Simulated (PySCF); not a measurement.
Computed structure and properties of La(HCS2)3

System: La(HCS2)3 (singlet); start: template (D3). Method: PySCF 2.14.0, RKS r2SCAN, La lcecp-1-SVP with ECP46, S def2-SVP, C def2-SVP, H def2-SVP; non-relativistic Hamiltonian with scalar-relativistic core potentials where named; density fitting; no spin-orbit coupling.

Input of the relaxation:

```python
mol = gto.M(atom='''
La    -0.00000     0.00000     0.00000
S      2.56631    -0.38179     1.42470
S      2.56631     0.38181    -1.42470
C      3.36632     0.00002    -0.00000
H      4.45633     0.00002    -0.00000
S     -0.95252     2.41339     1.42470
S     -1.61381     2.03158    -1.42470
C     -1.68317     2.91531    -0.00000
H     -2.22818     3.85929    -0.00000
S     -1.61380    -2.03160     1.42470
S     -0.95250    -2.41340    -1.42470
C     -1.68314    -2.91532     0.00000
H     -2.22815    -3.85931     0.00000''',
    basis={'La': 'lcecp-1-SVP', 'S': 'def2-SVP', 'C': 'def2-SVP', 'H': 'def2-SVP'},
    ecp={'La': 'lcecp-1-SVP'},
    charge=0, spin=0)
mf = dft.RKS(mol, xc='R2SCAN')
mf.grids.atom_grid = (50, 194)  # f atoms: unpruned, at least (60, 302)
mf = mf.density_fit()  # fitting sets: La AutoAux, S def2-universal-JKFIT, C def2-universal-JKFIT, H def2-universal-JKFIT
mf.conv_tol = 1e-08; mf.max_cycle = 55
mf.kernel(dm0)  # dm0: converged density of the start geometry
# quasi-Newton relaxation in Cartesian coordinates to a largest gradient under 0.00045 Eh/bohr, steps kept in the point group
```

Run from Python with OMP_NUM_THREADS=4; the lines above give its settings. Where DIIS fails, smearing, a level shift and second-order steps follow.
It took 5.6 min on 4 threads of Arm Neoverse V1 (shared host), from the converged density of the start.

Course of the relaxation:

```
step  energy above end (eV)  largest force component within the symmetry (eV/Å)
   0                 0.2041                                               0.972
   1                 0.0633                                               0.505
   2                 0.0265                                               0.143
   3                 0.0214                                               0.076
   4                 0.0173                                               0.075
   5                 0.0144                                               0.040
   6                 0.0128                                               0.016
   7                 0.0119                                               0.018
  17                -0.0005                                               0.049
  18                -0.0004                                               0.041
  19                -0.0003                                               0.034
  20                -0.0002                                               0.025
  21                -0.0001                                               0.010
  22                 0.0000                                               0.001
```
(The steps between are left out.)

Relaxed geometry (D3h):

```xyz
13

La    0.0000    0.0000    0.0000
S     2.5142    0.0024    1.5364
S     2.5142   -0.0024   -1.5364
C     3.2330    0.0000    0.0000
H     4.3366    0.0000    0.0000
S    -1.2592    2.1762    1.5364
S    -1.2550    2.1785   -1.5364
C    -1.6165    2.7999    0.0000
H    -2.1683    3.7556    0.0000
S    -1.2550   -2.1785    1.5364
S    -1.2591   -2.1762   -1.5364
C    -1.6165   -2.7999    0.0000
H    -2.1683   -3.7556    0.0000
```

```
       contact      Å
 La1–S3 (HCS2)  2.946
 La1–S7 (HCS2)  2.946
La1–S10 (HCS2)  2.946
```

On the finer grid (75, 302):

- HOMO: -6.66 eV
- LUMO: -3.70 eV
- Dipole about the centre of mass: 0.00 D
- Set of Mulliken populations of La1 outside the core potential: s 2.31, p 6.18, d 1.29, f 0.04
- D3(BJ) dispersion energy (not in the energies): -0.208 eV

```
atom  Mulliken (e)  Löwdin (e)  spin (e)
 La1          1.17       -0.21      0.00
  S2         -0.21        0.13      0.00
  S3         -0.21        0.13      0.00
  C4         -0.11       -0.23      0.00
  H5          0.14        0.04      0.00
  S6         -0.21        0.13      0.00
  S7         -0.21        0.13      0.00
  C8         -0.11       -0.23      0.00
  H9          0.14        0.04      0.00
 S10         -0.21        0.13      0.00
 S11         -0.21        0.13      0.00
 C12         -0.11       -0.23      0.00
 H13          0.14        0.04      0.00
```

The large-core potential holds the 4f shell empty.

No frequency check is given for this geometry.

Taking off one HCS2 (charge -1, singlet; the rest: singlet) in vacuum, both parts rigid, costs 7.69 eV; the small basis without counterpoise inflates it. Most of it is the attraction of opposite charges; other ways to part are cheaper, and one spin state was tried for the rest.

Rigid scan of HCS2 along the line from its metal:

```json
{"distance to the donors' midpoint (Å)": "2.21", "energy (eV)": "0.379"}
{"distance to the donors' midpoint (Å)": "2.31", "energy (eV)": "0.156"}
{"distance to the donors' midpoint (Å)": "2.41", "energy (eV)": "0.038"}
{"distance to the donors' midpoint (Å)": "2.51", "energy (eV)": "0.000"}
{"distance to the donors' midpoint (Å)": "2.61", "energy (eV)": "0.029"}
{"distance to the donors' midpoint (Å)": "2.71", "energy (eV)": "0.107"}
{"distance to the donors' midpoint (Å)": "2.91", "energy (eV)": "0.369"}
{"distance to the donors' midpoint (Å)": "3.21", "energy (eV)": "0.896"}
{"distance to the donors' midpoint (Å)": "3.61", "energy (eV)": "1.650"}
{"distance to the donors' midpoint (Å)": "4.11", "energy (eV)": "2.481"}
```

One start shape was tried, so this needn't be the lowest isomer.
